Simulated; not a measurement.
Species: Sb XXVI. Configuration: [Ar] 3d8 (the NIST ground configuration).

Calculated with a radial shooting solver on a logarithmic mesh with Libxc functionals: Dirac Kohn-Sham, PW91, spin-unpolarised, spherical densities, point nucleus; open shells are shared between the two j in proportion to 2j + 1.

Energy parts (eV):
| part | energy |
|---|---|
| total | -167381.222 |
| kinetic | 177046.635 |
| electron-nucleus | -382168.408 |
| Hartree | 41584.559 |
| exchange-correlation | -3844.008 |

Orbitals (lengths in bohr, moments of r in powers of bohr; <r^-3> diverges for s and p1/2):
| orbital | occ. | eigenvalue (eV) | <r> | <r^2> | <r^-3> | <r^4> |
|---|---|---|---|---|---|---|
| 1s1/2 | 2 | -31192.11 | 0.02842 | 0.001094 | - | 3.123e-06 |
| 2s1/2 | 2 | -5490.472 | 0.1218 | 0.01755 | - | 0.0005302 |
| 2p1/2 | 2 | -5198.932 | 0.1029 | 0.01301 | - | 0.0003398 |
| 2p3/2 | 4 | -4945.529 | 0.1083 | 0.01429 | 4625 | 0.0004014 |
| 3s1/2 | 2 | -1707.559 | 0.3201 | 0.1169 | - | 0.02047 |
| 3p1/2 | 2 | -1590.288 | 0.3089 | 0.1105 | - | 0.01910 |
| 3p3/2 | 4 | -1539.567 | 0.3189 | 0.1175 | 946.3 | 0.02149 |
| 3d3/2 | 3.2 | -1338.680 | 0.2860 | 0.09592 | 153.2 | 0.01615 |
| 3d5/2 | 4.8 | -1327.696 | 0.2891 | 0.09786 | 142.8 | 0.01674 |
| 4s1/2 | 0 | -800.7157 | 0.6533 | 0.4788 | - | 0.3164 |
| 4p1/2 | 0 | -754.2086 | 0.6565 | 0.4866 | - | 0.3316 |
| 4p3/2 | 0 | -738.5497 | 0.6704 | 0.5073 | 295.7 | 0.3597 |

The highest occupied level is 3d5/2 at -1327.7 eV. For comparison, the ionisation energy in NIST's Atomic Spectra Database is 1360 eV (theoretical). In exact Kohn-Sham theory the highest level is minus the ionisation energy, but local and semilocal functionals leave it too shallow, through self-interaction and a potential that decays too fast; potentials with the right tail come closer. The density falls to 0.001 e/bohr^3 at r = 1.00 bohr. Summed over all electrons, <r^2> = 1.822 bohr^2, which gives a Langevin (diamagnetic) susceptibility term of -1.44 x 10^-6 cm^3/mol.

Beside tabulated values, note that spin-unpolarised runs miss the spin-polarisation part of the exchange energy of open shells.

Cost: the calculation behind this needed 0.09 s (wall time) on one thread (processor not recorded).
